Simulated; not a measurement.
`C[CH2][Zn][OH]` + HCl → `C[CH2][Zn][Cl]` + H₂O at 500 K and 1 bar (ligand exchange at a Zn–O bond).

Gas-phase electronic energies from the program, PBE0-D4/def2-TZVP geometries. CCSD(T)/CBS adds triple-zeta CCSD(T) − MP2 to the extrapolated MP2 energy (def2 sets, frozen cores). This one scheme is used for every species. Scalar relativity is left out up to krypton. Each species was taken in one conformer, which may not be the lowest.

```json
{"species": "`C[CH2][Zn][OH]`", "CCSD(T)/CBS energy (Eh)": "-1933.28890", "H − E (kJ/mol)": "246.0", "S (J/(mol·K))": "402.6"}
{"species": "HCl", "CCSD(T)/CBS energy (Eh)": "-460.38127", "H − E (kJ/mol)": "32.5", "S (J/(mol·K))": "201.9"}
{"species": "`C[CH2][Zn][Cl]`", "CCSD(T)/CBS energy (Eh)": "-2317.32947", "H − E (kJ/mol)": "212.2", "S (J/(mol·K))": "387.0"}
{"species": "H₂O", "CCSD(T)/CBS energy (Eh)": "-76.37941", "H − E (kJ/mol)": "73.2", "S (J/(mol·K))": "206.3"}
```

H − E and S are ideal-gas, rigid-rotor, harmonic terms from PBE0-D4/def2-TZVP, for one conformer and one mirror image of each species. 1 Eh = 2625.50 kJ/mol, R = 8.31446 J/(mol·K).

**Question.** By hand: ΔE, ΔH, ΔS and ΔG.

**Answer.** ΔE = (-2317.32947) + (-76.37941) − (-1933.28890) − (-460.38127) = -0.03871 Eh = -101.6 kJ/mol. Δ(H − E) = 212.2 + 73.2 − 246.0 − 32.5 = 6.9, so ΔH = -94.7 kJ/mol. ΔS = 387.0 + 206.3 − 402.6 − 201.9 = -11.2 J/(mol·K). ΔG = -94.7 − 500 × (-11.2)/1000 = -89.1 kJ/mol.

**Question.** By hand: the equilibrium constant, and the temperature at which ΔG would vanish if ΔH and ΔS stayed fixed.

**Answer.** log₁₀ K = −ΔG/(RT ln 10) = 9.3. ΔG = 0 at ΔH/ΔS = 8455 K, far beyond where these terms or the molecules hold.

The number of gas molecules stays the same, so ΔS is small and ΔH decides. A doubt of 5 kJ/mol in ΔE shifts log₁₀ K by 0.5 here. Other conformers and mirror images would add mixing entropy, several J/(mol·K) or more a flexible species. Modes under 60 cm⁻¹, often nearly free rotors, make the harmonic entropy too high. These are equilibria of isolated gas molecules and say nothing of rates. Largest T1 diagnostic: 0.015 (customary marks: 0.02 for closed shells, 0.045 for open ones).

Wall-clock times of runs on species here (2 to 10 atoms): PBE0-D4/def2-TZVP relaxation (4 runs), 0.65 s to 1.7 min each; PBE0-D4/def2-TZVP vibrational analysis (4 runs), 0.8 s to 2.2 min each. They ran on 2 to 4 threads of Arm Neoverse V2 or Intel Xeon Platinum 8175M (where recorded). Some hosts were shared with other jobs. The program was a development build.
